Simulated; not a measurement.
Results of a calculation; reference values are marked as such.
Neutral moscovium inside a hard spherical wall (all orbitals vanish at R), configuration held at [Rn] 5f14 6d10 7s2 7p3 and not refilled when levels cross. Code: a radial shooting solver on a logarithmic mesh with Libxc functionals. Model: scalar-relativistic Kohn-Sham, PBE, spin-polarised, spherical densities, point nucleus; open shells are filled with parallel spins first (spin-orbit coupling, left out, can overturn this in heavy ions). Eigenvalues in eV for spin up, with the zero of energy where the potential of the charges vanishes at infinity; a dash marks a level that is unbound or too diffuse for the functional's potential to be trusted. A positive occupied level is held by the wall or, in an anion where self-interaction has pushed it up, behind a barrier. The pressure on the wall is -dE/dV.

| R (bohr) | E (hartree) | kinetic (hartree) | e(6p) | e(6d) | e(7s) | e(7p) | e(7d, empty) | e(6f, empty) | pressure (GPa) |
|---|---|---|---|---|---|---|---|---|---|
| free | -50657.7528 | 70741.305 | -85.502 | -21.568 | -19.172 | -4.770 | - | - | 0 |
| 20 | -50657.7528 | 70741.307 | -85.502 | -21.568 | -19.172 | -4.770 | - | - | < 0.0001 |
| 7 | -50657.7328 | 70741.440 | -84.776 | -20.865 | -18.546 | -4.147 | 4.125 | 7.855 | 1.06 |
| 6 | -50657.6913 | 70741.659 | -83.929 | -20.059 | -17.849 | -3.295 | 6.590 | 10.320 | 4.54 |
| 3.5 | -50656.1922 | 70748.863 | -73.408 | -10.482 | -8.454 | 12.408 | 37.786 | 29.873 | 472 |
| 3 | -50654.1223 | 70758.302 | -65.178 | -2.712 | 0.888 | 27.949 | 63.038 | 42.988 | 1690 |
| 2.5 | -50648.2450 | 70783.379 | -49.453 | 13.735 | 23.593 | 63.964 | 114.94 | 68.927 | 7330 |
| 2 | -50628.7289 | 70859.853 | -15.867 | 54.290 | 88.284 | 158.23 | 235.57 | 128.96 | 41100 |
| 1.5 | -50546.6998 | 71152.379 | 84.657 | 185.22 | 314.17 | 450.15 | 574.54 | 303.65 | 346000 |

Timing: 9 timed runs behind this took 0.41 to 0.77 s of wall time each (median 0.44 s), on one thread (processor not recorded).
